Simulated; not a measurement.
Reaction (ligand exchange at the Si–O bond): `O[SiH2][SiH2]O[SiH3]` + `O=CO` → `O=CO[SiH2][SiH2]O` + `O[SiH3]`

Calculated with an electronic-structure code (gas phase, PBE0-D4/def2-TZVP geometries, no zero-point term in ΔE). CCSD(T)/CBS adds triple-zeta CCSD(T) − MP2 to the extrapolated MP2 energy (def2 sets, frozen cores). This one scheme is used for every species. One conformer a species, not always the lowest.

| level | ΔE (eV) |
| --- | --- |
| SCS-MP2/def2-TZVPP | 0.09 |
| CCSD/def2-TZVPP | 0.09 |

Task: What does CCSD(T)/CBS give? (Estimate.)

Result: Computed: +0.06 eV. The listed levels differ from it by 0.03, 0.03 eV.

Largest T1 diagnostic among the species: 0.016.

In def2-TZVPP, CCSD(T) changes the Hartree–Fock value by −0.09 eV (the triples alone add −0.02 eV) and MP2 changes it by −0.09 eV.

CCSD(T)/CBS has its own doubt, a few kJ/mol and more with outer-core shells, so smaller differences from it don't rank the levels.

Wall times of runs on species here: PBE0-D4/def2-TZVP vibrational analysis (3 runs), 22 s to 4 min each. They ran on 2 to 4 threads of AMD EPYC or Arm Neoverse V1 (where recorded). Some shared hosts; development build.
